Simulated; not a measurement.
A set of 12 reactions (isomerisation), with CCSD(T)/CBS values in kJ/mol:

```csv
reaction,ΔE
`C=CC(=C)F` → `C=C=C(C)F`,69.5
`C=C1[SiH2]N1C` → `CC[SiH2]C#N`,-192.9
`Cc1nccs1` → `Cc1cscn1`,1.9
`CCC(C)CC` → `CCCCCC`,4.0
`CB(F)[SiH2]O` → `OBC(F)[SiH3]`,174.1
`Cl[CH](Cl)[InH2]` → `[CH3][In]([Cl])[Cl]`,-402.8
`C=CC=N` → `C=CN=C`,18.2
`C=C[SiH](Cl)S[SiH2]Cl` → `C=C[SiH2]S[SiH](Cl)Cl`,5.5
`FC([SiH3])SS` → `CS[SiH](F)S`,-392.3
`CC(=N)O` → `C=C(N)O`,54.4
`CCNCN` → `CC(N)CN`,-29.7
`F[Si]1([GeH3])CO1` → `F[C@H]1O[Si@H]1[GeH3]`,207.4
```

Isolated molecules relaxed with PBE0-D4/def2-TZVP; ΔE leaves out vibrations. CCSD(T)/CBS is the MP2 limit (def2-TZVPP, def2-QZVPP) plus CCSD(T) − MP2 in def2-TZVPP, frozen cores. Functionals use def2-TZVPP. B3LYP here is the variant with VWN-RPA as its local correlation; programs differ in this. Elements past krypton have def2 core potentials. For Ge, In outer-core shells are correlated without core-valence functions, which leaves a few kJ/mol of doubt a bond. Scalar relativity is left out up to krypton. One conformer a species, not always the lowest.

Task: Give the mean, mean absolute and largest difference (level minus CCSD(T)/CBS, kJ/mol) for: PBE-D4, B3LYP-D4, ωB97M-V, B2PLYP, PBE, r2SCAN, PBE0, B3LYP, HF/def2-TZVPP, SCS-MP2/def2-TZVPP, CCSD(T)/def2-TZVPP, HF/def2-QZVPP, MP2/def2-QZVPP, HF/CBS(def2). (Best estimate.)

Result: the program gave:
```json
{"level": "PBE-D4", "mean": "3.8", "mean absolute": "12.9", "largest": "42.4"}
{"level": "B3LYP-D4", "mean": "1.2", "mean absolute": "6.7", "largest": "18.7"}
{"level": "ωB97M-V", "mean": "0.1", "mean absolute": "4.4", "largest": "10.1"}
{"level": "B2PLYP", "mean": "-0.5", "mean absolute": "2.6", "largest": "5.0"}
{"level": "PBE", "mean": "3.4", "mean absolute": "12.7", "largest": "40.5"}
{"level": "r2SCAN", "mean": "1.3", "mean absolute": "5.6", "largest": "28.7"}
{"level": "PBE0", "mean": "1.7", "mean absolute": "8.1", "largest": "34.5"}
{"level": "B3LYP", "mean": "0.5", "mean absolute": "6.4", "largest": "16.3"}
{"level": "HF/def2-TZVPP", "mean": "-5.2", "mean absolute": "8.7", "largest": "-35.1"}
{"level": "SCS-MP2/def2-TZVPP", "mean": "-1.6", "mean absolute": "3.0", "largest": "-17.7"}
{"level": "CCSD(T)/def2-TZVPP", "mean": "-0.6", "mean absolute": "2.3", "largest": "-8.6"}
{"level": "HF/def2-QZVPP", "mean": "-4.9", "mean absolute": "8.8", "largest": "-35.1"}
{"level": "MP2/def2-QZVPP", "mean": "-1.1", "mean absolute": "3.9", "largest": "-15.7"}
{"level": "HF/CBS(def2)", "mean": "-4.9", "mean absolute": "8.9", "largest": "-35.1"}
```

The largest T1 diagnostic in the set is 0.014, for `F[C@H]1O[Si@H]1[GeH3]` (customary mark 0.02).

CCSD(T)/CBS is a level of theory with its own doubt, and the functionals carry their triple-zeta basis error, so these figures describe this set and don't rank the functionals.

Wall-clock times of runs on species here (7 to 20 atoms): PBE-D4/def2-TZVPP single point (24 runs), 1.5 to 4.1 s each on 2 to 4 threads, plus one NVIDIA H100 GPU for 4 of the runs; B3LYP-D4/def2-TZVPP single point (24 runs), 2.3 to 7.5 s each on 2 to 4 threads, plus one NVIDIA H100 GPU for 4 of the runs; B97M-V/def2-TZVPP single point (15 runs), 4.3 to 15 s each on 2 to 4 threads; MP2/def2-QZVPP single point (24 runs), 3.9 to 35 s each on 2 to 4 threads, plus one NVIDIA H100 GPU for 4 of the runs; PBE0-D4/def2-TZVP relaxation (24 runs), 14 to 77 s each on 2 to 4 threads, plus one NVIDIA H100 GPU for 4 of the runs; PBE0-D4/def2-TZVP vibrational analysis (15 runs), 78 s to 3 min each on 2 to 4 threads. They ran on various AMD EPYC, Arm Neoverse and Intel Xeon processors (where recorded). Some hosts and some GPUs were shared, so the times are rough. The program was a development build.
